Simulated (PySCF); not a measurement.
Isomers of C3H10BN. Theory: TDDFT CAM-B3LYP/def2-SVPD, vertical, gas phase, core orbitals frozen in the response in PySCF. Geometries: PBE0-D3(BJ)/def2-SVP; one conformer of each isolated species. Triplets are in the Tamm–Dancoff approximation. 'Strongest' means the level of largest summed f among the lowest 10 singlets; it needn't be the same kind of state in each.

Problem. Rank by computed lowest singlet excitation energy, lowest first.
A. `[BH3-][NH2+]C1CC1`
B. `CNB(C)C`
C. `C(CC)NB`
D. `CCCBN`
E. `C=C[BH2-][NH2+]C`

Solution. E (5.80 eV), B (6.62 eV), A (7.01 eV), C (7.24 eV), D (7.40 eV).

| SMILES | S1 (eV) | f (S1) | f (strongest) | first f ≥ 0.01 (nm) | T1 (eV) | S1 mainly |
| --- | --- | --- | --- | --- | --- | --- |
| C=C[BH2-][NH2+]C | 5.80 | 0.006 | 0.29 | 180 | 4.35 | H→L (88%) |
| CNB(C)C | 6.62 | 0.000 | 0.28 | 159 | 6.22 | H→L (87%) |
| [BH3-][NH2+]C1CC1 | 7.01 | 0.021 | 0.08 | 177 | 6.87 | H-1→L (84%) |
| BNCCC | 7.24 | 0.000 | 0.29 | 170 | 5.69 | H-1→L+1 (86%) |
| CCCBN | 7.40 | 0.002 | 0.19 | 164 | 6.58 | H→L+2 (94%) |

H and L stand for HOMO and LUMO.

- `C=C[BH2-][NH2+]C`: Löwdin shares by element: HOMO carbon 62% or more, boron 13%, hydrogen 7% or more (atoms not listed hold the other 18%); LUMO hydrogen 27% or more, carbon 19% or more, boron 15% (atoms not listed hold the other 39%).
- `CNB(C)C`: Löwdin shares by element: HOMO nitrogen 54%, carbon 13% or more, boron 11%, hydrogen 5% or more (atoms not listed hold the other 17%); LUMO boron 46%, carbon 15% or more, hydrogen 7% or more (atoms not listed hold the other 32%).
- `[BH3-][NH2+]C1CC1`: Löwdin shares by element: HOMO (one of a set within 0.03 eV) hydrogen 45% or more, boron 42%, nitrogen 6%; LUMO hydrogen 29% or more, boron 15%, carbon 13% or more (atoms not listed hold the other 43%).
- `BNCCC`: Löwdin shares by element: HOMO nitrogen 50%, carbon 21% or more, boron 14% (atoms not listed hold the other 15%); LUMO boron 31%, carbon 20% or more, hydrogen 9% or more (atoms not listed hold the other 40%).
- `CCCBN`: Löwdin shares by element: HOMO carbon 35% or more, boron 27%, hydrogen 14% or more (atoms not listed hold the other 24%); LUMO boron 48%, hydrogen 19% or more, nitrogen 6% (atoms not listed hold the other 28%).


Run times: 5 timed runs behind this (TDDFT CAM-B3LYP/def2-SVPD; inputs of 15 atoms) took 33 s to 3.9 min of wall time each (median 88 s), on one thread of Arm Neoverse N1 or Arm Neoverse V2. The hosts were shared with other jobs, which can slow a run.
